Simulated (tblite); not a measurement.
C6H7N2 (doublet state).
Structure used (GFN2-xTB), in Å, numbered top down from 1:
```xyz
15
C6H7N2 angstrom
C     -1.851    1.722   -0.584
C     -1.409    0.524   -0.578
C     -0.506   -0.096    0.581
N     -1.176   -1.180    1.227
C      0.739   -0.517   -0.094
C      1.841    0.239   -0.175
C      2.976   -0.170   -0.894
N      3.905   -0.501   -1.481
H     -1.783    2.605    0.007
H     -1.632   -0.210   -1.338
H     -0.321    0.693    1.314
H     -1.377   -1.943    0.591
H     -2.027   -0.887    1.689
H      0.704   -1.473   -0.601
H      1.910    1.201    0.313
```

The geometry is computed with GFN2-xTB (gas phase). This method treats the open shell by occupation alone, without spin polarisation.

Masses are those of the commonest isotopes; rigid-rotor values at the optimised geometry. The values belong to one conformer with, in the numbering `[H]/[C:1]=[CH:2]\[C@@H:3]([NH2:4])/[CH:5]=[CH:6]/[C:7]#[N:8]`, C1–C2–C3–N4 117°, C2–C3–N4–H 62° and -63°, C2–C3–C5–C6 94°.

(1) Give the principal moments of inertia and the rotational constants in MHz.

(2) Classify the top.

(3) What does the inertial defect say?

(4) Give the other two planar moments, Paa and Pbb, and the rms extents of the mass along the axes.

(5) Where do the levels up to J = 3 lie, in cm⁻¹?

Answers

(1) Ia = 122.17, Ib = 497.57, Ic = 581.35 u·Å²; 505379 MHz·u·Å²/I gives A = 4137, B = 1016, C = 869.3 MHz.

(2) A near-prolate asymmetric top. Ray's parameter κ = (2B − A − C)/(A − C) = -0.910; −1 is the prolate and +1 the oblate limit.

(3) Not planar: Δ = Ic − Ia − Ib = -38.39 u·Å². For a rigid frame Δ = −2 Σ m c², so Σ m c² = 19.19 u·Å² lies off the ab plane: 9.85 from hydrogen and 9.34 from heavier atoms. The atom farthest from that plane is 1.57 Å away.

(4) Paa = Σ m a² = (Ib + Ic − Ia)/2 = 478.38 and Pbb = Σ m b² = (Ia + Ic − Ib)/2 = 102.98 u·Å². With the mass M = 107.06 u, the rms extents √(P/M) along a, b and c are 2.11, 0.98, 0.42 Å.

(5) Above 0(0,0):
J = 1: 1(0,1) 0.0629, 1(1,1) 0.1670, 1(1,0) 0.1719
J = 2: 2(0,2) 0.1885, 2(1,2) 0.2879, 2(1,1) 0.3025, 2(2,1) 0.6148, 2(2,0) 0.6150
J = 3: 3(0,3) 0.3764, 3(1,3) 0.4691, 3(1,2) 0.4983, 3(2,2) 0.8034, 3(2,1) 0.8043, 3(3,1) 1.3363, 3(3,0) 1.3363
The levels of one J sum to (2J + 1)J(J + 1)(A + B + C)/3.

For this open shell read J as N, the rotation without spin; fine and hyperfine splittings come on top. Its GFN2-xTB frequencies are all real (lowest 54 cm⁻¹). No vibrational averaging or centrifugal distortion is included, and the geometry carries the error of its method.

Wall time of the runs with 15 atoms in the input: GFN2-xTB harmonic vibrations run, 0.34 s; GFN2-xTB geometry optimisation, 0.41 s. They ran on one thread of Arm Neoverse V2. This isn't a like-for-like benchmark. The hosts were shared with other jobs.
